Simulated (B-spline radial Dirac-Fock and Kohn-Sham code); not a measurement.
## Electron momentum distribution of Am⁴⁵⁺: Compton profiles

System: americium as Am⁴⁵⁺, [Kr] 4d10 4f4.

Method: the impulse approximation on relativistic Hartree-Fock (Dirac-Fock) wave functions, averaged over the configuration. Computed with an atomic code on a B-spline grid. pz is in atomic units of momentum; subshell profiles are per electron, for a selection of subshells; open shells are spread over both j values by their weights.

| pz | J total | J 3s1/2 | J 3p1/2 | J 4d5/2 | J 4f7/2 |
| --- | --- | --- | --- | --- | --- |
| 0 | 1.974 | 0.0551 | 0.0321 | 0.0517 | 0.0387 |
| 0.69 | 1.967 | 0.0547 | 0.0321 | 0.0517 | 0.0387 |
| 0.95 | 1.961 | 0.0544 | 0.0321 | 0.0517 | 0.0387 |
| 1.3 | 1.951 | 0.0538 | 0.0321 | 0.0517 | 0.0387 |
| 1.8 | 1.929 | 0.0525 | 0.0321 | 0.0516 | 0.0387 |
| 2.5 | 1.887 | 0.0502 | 0.0320 | 0.0515 | 0.0387 |
| 3.4 | 1.809 | 0.0464 | 0.0319 | 0.0510 | 0.0387 |
| 4.7 | 1.654 | 0.0398 | 0.0314 | 0.0485 | 0.0384 |
| 6.5 | 1.380 | 0.0297 | 0.0300 | 0.0400 | 0.0369 |
| 8.9 | 1.012 | 0.0179 | 0.0263 | 0.0230 | 0.0310 |
| 12 | 0.6782 | 0.00842 | 0.0195 | 0.00767 | 0.0197 |
| 17 | 0.4027 | 0.00438 | 0.00897 | 0.00274 | 0.00670 |
| 23 | 0.2336 | 0.00413 | 0.00272 | 0.00241 | 0.00153 |
| 32 | 0.1123 | 0.00212 | 0.00119 | 0.000989 | 0.000177 |
| 45 | 0.04663 | 0.000380 | 0.00104 | 0.000181 | 1.16e-05 |

J(0) = 1.974. The 4d5/2 subshell gives the largest part, 16 %.

Mean momentum ⟨p⟩ by subshell (a.u.): 1s1/2 119, 2s1/2 42.1, 2p1/2 54.5, 2p3/2 42.9, 3s1/2 20.9, 3p1/2 24.8, 3p3/2 21.4, 3d3/2 25.7, 3d5/2 24.7, 4s1/2 12.0, 4p1/2 13.5, 4p3/2 12.2, 4d3/2 13.8, 4d5/2 13.4, 4f5/2 15.0, 4f7/2 14.8.
